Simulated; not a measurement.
Values are calculated unless marked as measured or tabulated.
Polarisability of the americium ion Am+, [Rn] 5f7 7s1, at imaginary frequency. Code: a radial shooting solver on a logarithmic mesh with Libxc functionals. Model: scalar-relativistic Kohn-Sham, LDA (Slater exchange, VWN5 correlation), spin-polarised, spherical densities, finite nucleus; open shells are filled with parallel spins first (spin-orbit coupling, left out, can overturn this in heavy ions); Fermi nuclear charge, rms radius 5.9048 fm. Response by self-consistent Sternheimer equations with the Hartree and adiabatic LDA kernel, the relativistic mass of each level held fixed and spin-orbit coupling left out.

| w (hartree) | alpha1(iw) (bohr^3) |
|---|---|
| 0.00266 | 56.27 |
| 0.0143 | 55.92 |
| 0.0360 | 54.05 |
| 0.0697 | 48.89 |
| 0.118 | 39.86 |
| 0.186 | 29.33 |
| 0.280 | 20.50 |
| 0.413 | 14.38 |
| 0.605 | 10.25 |
| 0.892 | 7.204 |
| 1.35 | 4.747 |
| 2.12 | 2.790 |
| 3.59 | 1.385 |
| 6.94 | 0.5188 |
| 17.5 | 0.1156 |

Static values: alpha1 = 56.28 bohr^3 (8.340 angstrom^3; uncoupled 104.4).

The calculation behind this took 2.6 s (wall time) on one thread (processor not recorded).
